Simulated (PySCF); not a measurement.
Compound: Ag(PMe3)(SMe), C4H12AgPS (singlet state).
Bonds: Ag1–P2, Ag1–S15, P2–C3, P2–C4, P2–C5, S15–C16. Hydrogens: H6, H7, H8 on C3; H9, H10, H11 on C4; H12, H13, H14 on C5; H17, H18, H19 on C16.

Method: PBE0-D3(BJ)/def2-SVP geometry optimisation, gas phase, def2 core potentials past Kr in PySCF 2.14.0; density fitting, grid level 1; the optimiser is geomeTRIC in internal coordinates, started from a GFN2-xTB structure with every atom displaced at random (about 0.03 Å).

The end geometry, which sets the zero of energy:
```
atom  x, y, z in Å
Ag1     0.1292   -0.3274   -1.4362
P2      0.1577   -0.3832    0.9336
C3      0.7524   -1.9532    1.6592
C4      1.2139    0.8783    1.7342
C5     -1.4681   -0.1400    1.7364
H6      0.7351   -1.9196    2.7597
H7      1.7792   -2.1474    1.3171
H8      0.1163   -2.7788    1.3089
H9      2.2506    0.7511    1.3913
H10     0.8765    1.8800    1.4311
H11     1.1785    0.7973    2.8319
H12    -1.8824    0.8323    1.4327
H13    -2.1602   -0.9239    1.3964
H14    -1.3870   -0.1743    2.8342
S15     0.1562   -0.3782   -3.7656
C16    -0.5215    1.2414   -4.2703
H17    -1.5561    1.3871   -3.9266
H18    -0.5254    1.2709   -5.3704
H19     0.0924    2.0811   -3.9131
```

Problem. These geometries come from the run, each turned onto the end geometry. Order them by energy, lowest first.
A.
```
atom  x, y, z in Å
Ag1     0.2713   -0.5308   -1.5778
P2      0.1895   -0.4849    0.8850
C3      0.6987   -1.9610    1.7907
C4      1.3181    0.8410    1.6772
C5     -1.4327   -0.1837    1.6392
H6      0.6765   -1.7639    2.8832
H7      1.8190   -2.1869    1.5507
H8      0.1806   -2.7857    1.5269
H9      2.2586    0.7069    1.4775
H10     0.8892    1.8012    1.3528
H11     1.0830    0.7862    2.7983
H12    -1.8071    0.7832    1.3242
H13    -2.1953   -0.9319    1.3643
H14    -1.3787   -0.1157    2.7771
S15     0.1434   -0.3340   -3.9300
C16    -0.5836    1.3805   -4.2810
H17    -1.5851    1.4315   -3.9118
H18    -0.6399    1.4318   -5.3693
H19     0.0317    2.1098   -3.8925
```
B.
```
atom  x, y, z in Å
Ag1     0.1774   -0.4009   -1.4565
P2      0.1765   -0.4234    0.9105
C3      0.7539   -1.9619    1.7151
C4      1.2170    0.8685    1.6816
C5     -1.4645   -0.1412    1.6717
H6      0.7013   -1.8840    2.8122
H7      1.7905   -2.1648    1.4100
H8      0.1288   -2.8029    1.3812
H9      2.2607    0.7366    1.3583
H10     0.8846    1.8582    1.3357
H11     1.1686    0.8292    2.7811
H12    -1.8599    0.8249    1.3268
H13    -2.1579   -0.9283    1.3420
H14    -1.4036   -0.1428    2.7711
S15     0.1644   -0.3677   -3.7881
C16    -0.5389    1.2639   -4.2052
H17    -1.5695    1.3851   -3.8395
H18    -0.5609    1.3483   -5.3026
H19     0.0688    2.0969   -3.8207
```
C.
```
atom  x, y, z in Å
Ag1     0.2219   -0.4642   -1.4904
P2      0.1847   -0.4539    0.8864
C3      0.7522   -1.9660    1.7469
C4      1.2198    0.8541    1.6478
C5     -1.4526   -0.1341    1.6326
H6      0.6973   -1.8434    2.8400
H7      1.7976   -2.1620    1.4699
H8      0.1493   -2.8336    1.4344
H9      2.2728    0.7198    1.3594
H10     0.8620    1.8320    1.2953
H11     1.1174    0.8266    2.7435
H12    -1.8387    0.8334    1.2768
H13    -2.1608   -0.9160    1.3231
H14    -1.3923   -0.1116    2.7314
S15     0.1592   -0.3599   -3.8163
C16    -0.5534    1.2907   -4.1733
H17    -1.5784    1.3854   -3.7866
H18    -0.5897    1.3935   -5.2676
H19     0.0687    2.1026   -3.7688
```
D.
```
atom  x, y, z in Å
Ag1     0.2461   -0.4922   -1.5258
P2      0.1883   -0.4681    0.8803
C3      0.7468   -1.9700    1.7625
C4      1.2299    0.8480    1.6451
C5     -1.4399   -0.1312    1.6259
H6      0.7081   -1.8178    2.8518
H7      1.7984   -2.1654    1.5073
H8      0.1685   -2.8543    1.4643
H9      2.2807    0.7038    1.3826
H10     0.8398    1.8165    1.3038
H11     1.0728    0.8087    2.7334
H12    -1.8280    0.8423    1.2828
H13    -2.1626   -0.9043    1.3314
H14    -1.3794   -0.0933    2.7254
S15     0.1532   -0.3462   -3.8527
C16    -0.5650    1.3198   -4.1875
H17    -1.5881    1.3842   -3.7931
H18    -0.6074    1.4066   -5.2822
H19     0.0751    2.1064   -3.7709
```

Solution. B (0.003 eV), C (0.017 eV), D (0.070 eV), A (1.060 eV).

In the order of the answer:

```json
{"step": "4", "E above end (eV)": "0.003", "largest force (eV/Å)": "0.07", "rms force component (eV/Å)": "0.019", "rms distance from end (Å)": "0.076", "rms bond change (Å)": "0.001", "bond most changed (Å)": "Ag1–P2 -0.004"}
{"step": "2", "E above end (eV)": "0.017", "largest force (eV/Å)": "0.21", "rms force component (eV/Å)": "0.061", "rms distance from end (Å)": "0.124", "rms bond change (Å)": "0.002", "bond most changed (Å)": "Ag1–P2 +0.006"}
{"step": "1", "E above end (eV)": "0.070", "largest force (eV/Å)": "0.88", "rms force component (eV/Å)": "0.197", "rms distance from end (Å)": "0.140", "rms bond change (Å)": "0.011", "bond most changed (Å)": "Ag1–P2 +0.036"}
{"step": "0", "E above end (eV)": "1.060", "largest force (eV/Å)": "8.66", "rms force component (eV/Å)": "1.836", "rms distance from end (Å)": "0.155", "rms bond change (Å)": "0.059", "bond most changed (Å)": "C4–H9 -0.129"}
```

The cost below is that of the whole optimisation. Time: 3.0 min; peak memory 0.85 GiB. Hardware: Arm Neoverse V1, one thread, shared host.
